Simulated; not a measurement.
Total energies of Co2(CO)6(mu-MeCCtBu) (C₁₃H₁₂Co₂O₆) from the program at PBE-D4/def2-TZVP, gas phase (1 Eh = 27.2114 eV = 2625.5 kJ/mol). The reference geometry is relaxed at r2SCAN-D4/def2-SVP.

```csv
state,geometry,energy (Eh)
charge 0 singlet,reference,-3718.62815
charge 1 doublet,reference,-3718.33574
charge -1 doublet,reference,-3718.67744
free Co atom (quartet),–,-1382.48419
free C atom (triplet),–,-37.79597
free O atom (triplet),–,-75.00967
free H atom (doublet),–,-0.49962
```

Single mean-field runs in def2-TZVP are fitted with def2-universal-jkfit.

**Question.** Work out the vertical ionisation energy to the doublet.

**Answer.** E(charge 1 doublet) − E(charge 0 singlet) = -3718.33574 − (-3718.62815) = 0.29241 Eh = 7.96 eV. For comparison, −ε of the highest occupied level is 5.76 eV at this level, 2.20 eV less.

**Question.** Work out the vertical electron affinity, to the doublet.

**Answer.** E(charge 0 singlet) − E(charge -1 doublet) = -3718.62815 − (-3718.67744) = 0.04929 Eh = 1.34 eV. The basis lacks diffuse functions, which makes affinities too small.

**Question.** Give the fundamental gap IE − EA, the Mulliken electronegativity (IE + EA)/2 and the hardness (IE − EA)/2.

**Answer.** From the values in Eh: IE − EA = 0.29241 − 0.04929 = 0.24312 Eh = 6.62 eV; (IE + EA)/2 = 4.65 eV; (IE − EA)/2 = 3.31 eV. The HOMO–LUMO gap of the same run is 2.33 eV, 4.29 eV smaller than the fundamental gap.

**Question.** What is the binding energy per atom against free atoms?

**Answer.** Atoms: 2 × (-1382.48419) + 13 × (-37.79597) + 6 × (-75.00967) + 12 × (-0.49962) = -3712.36945 Eh. Binding: -3712.36945 − (-3718.62815) = 6.25870 Eh = 170.31 eV, or 5.16 eV for each of 33 atoms (no zero-point energy, no counterpoise term).

The restricted singlet is unstable towards broken spin symmetry in Hartree–Fock (as tested in another run); at PBE-D4/def2-TZVP this wasn't settled. At PBE-D4/def2-TZVP the highest occupied level of the charge -1 doublet lies above zero (up to 0.83 eV). By energy differences its removal costs 1.34 eV (vertical, to the charge 0 singlet, at PBE-D4/def2-TZVP); self-interaction error and the lack of diffuse functions both raise the level.

Time and hardware: 3 timed runs behind this (PBE-D4/def2-TZVP single point; inputs of 33 atoms) needed 11 to 23 s of wall time each, on one NVIDIA H100 GPU, with 2 threads of AMD EPYC 7R13. Launch command: `dft run in.yaml --threads 2 --pin off --events-out ev --progress --plain --max-ram 32768MiB --backend cuda --devices 0, --max-vram 18GiB`. The hosts and some GPUs were shared, so the times are rough. The program was a development build.
